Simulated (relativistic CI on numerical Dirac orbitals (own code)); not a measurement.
What each ingredient does to the levels of Bh⁴⁷⁺

Base calculation: Dirac-Coulomb-Breit CI, orbitals from a KLI potential per configuration, model QED (radiative potential, 1s self-energy scaled to tabulated hydrogen-like ionisation energies), unscaled Slater integrals.

Configuration list (outside the closed core [Ar] 3d10 4s2): 4p⁶4d¹⁰4f¹⁴, 4p⁶4d¹⁰4f¹³5s, 4p⁶4d¹⁰4f¹²5s², 4p⁶4d¹⁰4f¹³5p, 4p⁶4d¹⁰4f¹²5s5p, 4p⁶4d⁹4f¹⁴5s, 4p⁶4d¹⁰4f¹³5d, 4p⁶4d¹⁰4f¹²5p², 4p⁶4d⁹4f¹³5s², 4p⁶4d¹⁰4f¹²5s5d, 4p⁶4d¹⁰4f¹³5f, 4p⁶4d⁹4f¹³5s5p, 4p⁶4d¹⁰4f¹²5p5d, 4p⁶4d⁹4f¹⁴5p, 4p⁶4d¹⁰4f¹³6s, 4p⁶4d¹⁰4f¹³5g, 4p⁶4d⁹4f¹³5p², 4p⁶4d⁸4f¹⁴5s², 4p⁶4d⁹4f¹³5s5d, 4p⁶4d¹⁰4f¹²5d², 4p⁶4d¹⁰4f¹³6p, 4p⁶4d⁹4f¹⁴5d, 4p⁵4d¹⁰4f¹³5s², 4p⁵4d¹⁰4f¹⁴5s, 4p⁶4d¹⁰4f¹³6d, 4p⁶4d⁸4f¹⁴5s5p, 4p⁶4d⁹4f¹³5p5d, 4p⁵4d¹⁰4f¹³5s5p, 4p⁶4d⁹4f¹⁴5f, 4p⁶4d¹⁰4f¹³6f, 4p⁶4d¹⁰4f¹³7s, 4p⁶4d⁸4f¹⁴5p², 4p⁶4d⁸4f¹⁴5s5d, 4p⁶4d⁹4f¹³5d², 4p⁵4d¹⁰4f¹⁴5p, 4p⁶4d⁹4f¹⁴6s. Levels of other configurations are missing.

The lowest level and the first level of each name with at least 55 % of one term (blank where a level has no safe partner in the second run):

```
             Level  Base (eV)  Shift (eV)
   4p⁶4d¹⁰4f¹⁴ ¹S0      0.000       0.000
4p⁶4d¹⁰4f¹³5s ³F°4    349.006      +0.044
4p⁶4d¹⁰4f¹³5s ³F°2    378.054      +0.105
 4p⁶4d¹⁰4f¹³5p ³D3    451.615            
 4p⁶4d¹⁰4f¹³5p ³G3    480.804            
 4p⁶4d¹⁰4f¹³5p ³G5    659.838            
 4p⁶4d¹⁰4f¹³5p ³F4    664.115            
 4p⁶4d¹⁰4f¹³5p ³D1    686.799            
4p⁶4d¹⁰4f¹²5s² ³H6    709.578      +1.247
4p⁶4d¹⁰4f¹²5s² ³F4    711.480      +1.467
4p⁶4d¹⁰4f¹²5s² ³P0    731.387      +2.225
4p⁶4d¹⁰4f¹²5s² ³H5    737.751      +1.237
4p⁶4d¹⁰4f¹²5s² ³F3    740.906      +1.436
4p⁶4d¹⁰4f¹²5s² ³P2    747.593      +1.658
```

At this charge energies of transitions that change n are usually good to better than 1 %, and those within a shell (Δn = 0) to a few per cent.

One thing was changed in a second run, which moved the levels as shown. Which?
A. Breit term removed
B. only the first 3 configurations
C. QED terms removed

B. Only the first 3 configurations. With fewer configurations the levels that remain lose their mixing partners.

LS names give the leading component of a level, which can be under half, so a name can repeat, a term be missing and a line seem to break the LS rules.

Of two timed runs behind this, the shorter needed 0.15 s of wall time and the longer 5.9 s, on one thread (processor not recorded).
